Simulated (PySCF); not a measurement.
Correlation energy of Ru⁻ (ruthenium, charge -1)

[Kr] 4d7 5s2, high-spin 4F determinant. Calculation: PySCF 2.14, in aug-cc-pVTZ-DK (9s8p6d3f2g, 102 functions); the spin-free X2C one-electron Hamiltonian (Gaussian nucleus). Frozen: [Kr]; 9 electrons correlated.

| level | correlation energy (mhartree) |
| --- | --- |
| CCSD | -227.31 |
| (T) | -13.41 |
| CCSD(T) | -240.72 |

Diagnostics: T1 = 0.099, D1 = 0.4121, largest double amplitude 0.081.

T1 exceeds 0.03, a sign that the reference determinant is poor.

Cost of the coupled-cluster step: of the order of 40 core-seconds, for 9 correlated electrons.
